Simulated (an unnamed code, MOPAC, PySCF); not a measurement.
Positional isomers: styrene silyl+mercapto. All species are isolated molecules in the gas phase. One relaxed conformer stands for each flexible species; it need not be the lowest. Strings in code marks are SMILES.

Quantity: electronic energy of isomers of C8H10SSi relative to `C=C(S)c1cccc([SiH3])c1` (C–C–S–H torsion 11°, S–C–C–C torsion 39°), in kcal/mol. The restricted reference of `C=C(S)c1ccc([SiH3])cc1`, `C=C(S)c1cccc([SiH3])c1`, `C=C(S)c1ccccc1[SiH3]`, `C=C([SiH3])c1ccc(S)cc1`, `C=C([SiH3])c1cccc(S)c1`, `C=C([SiH3])c1ccccc1S`, `C=Cc1c([SiH3])cccc1S`, `C=Cc1cc(S)ccc1[SiH3]`, `C=Cc1cc([SiH3])cc(S)c1`, `C=Cc1cc([SiH3])ccc1S`, `C=Cc1ccc(S)c([SiH3])c1`, `C=Cc1ccc([SiH3])c(S)c1` and `C=Cc1ccc([SiH3])cc1S` is unstable towards unrestricted orbitals. Semi-empirical values (MOPAC) are differences of heats of formation.

Level 1: frozen-core CCSD(T)/cc-pVDZ // B3LYP-D3(BJ)/def2-SVP (unnamed code)
Level 2: PBE-D3(BJ)/def2-TZVP // B3LYP-D3(BJ)/def2-SVP (PySCF)
Level 3: frozen-core MP2/6-31G* // B3LYP-D3(BJ)/def2-SVP (PySCF)
Level 4: AM1 // B3LYP-D3(BJ)/def2-SVP (MOPAC)

```csv
species,level 1,level 2,level 3,level 4
"`C=Cc1cc([SiH3])ccc1S` (C–C–C–C torsion 34°, C–C–S–H torsion 38°)",0.46,0.26,0.46,0.89
"`C=C(S)c1ccccc1[SiH3]` (C–C–S–H torsion 8°, S–C–C–C torsion 60°)",0.05,0.08,-0.32,3.83
"`C=Cc1cc([SiH3])cc(S)c1` (C–C–C–C torsion -180°, C–C–S–H torsion 1°)",0.43,-0.29,1.15,-0.94
"`C=C([SiH3])c1ccc(S)cc1` (Si–C–C–C torsion -148°, C–C–S–H torsion -2°)",0.78,-0.11,1.14,1.36
"`C=Cc1c([SiH3])cccc1S` (C–C–C–C torsion -133°, C–C–S–H torsion 16°)",3.08,2.31,2.72,4.44
"`C=C([SiH3])c1cccc(S)c1` (Si–C–C–C torsion 38°, C–C–S–H torsion 178°)",0.57,0.12,0.83,1.24
"`C=C([SiH3])c1ccccc1S` (Si–C–C–C torsion -98°, C–C–S–H torsion 22°)",1.00,0.88,0.80,1.48
"`C=Cc1ccc([SiH3])c(S)c1` (C–C–C–C torsion 1°, C–C–S–H torsion -147°)",0.05,-0.64,0.48,0.73
"`C=Cc1ccc(S)c([SiH3])c1` (C–C–C–C torsion 0°, C–C–S–H torsion -24°)",0.24,-0.99,0.62,0.15
"`C=C(S)c1ccc([SiH3])cc1` (C–C–S–H torsion -11°, S–C–C–C torsion -38°)",0.03,-0.08,0.03,0.14
"`C=Cc1ccc([SiH3])cc1S` (C–C–C–C torsion 32°, C–C–S–H torsion 44°)",0.48,0.36,0.53,1.07
"`C=Cc1cc(S)ccc1[SiH3]` (C–C–C–C torsion -23°, C–C–S–H torsion 2°)",0.82,-0.21,1.23,1.41
```
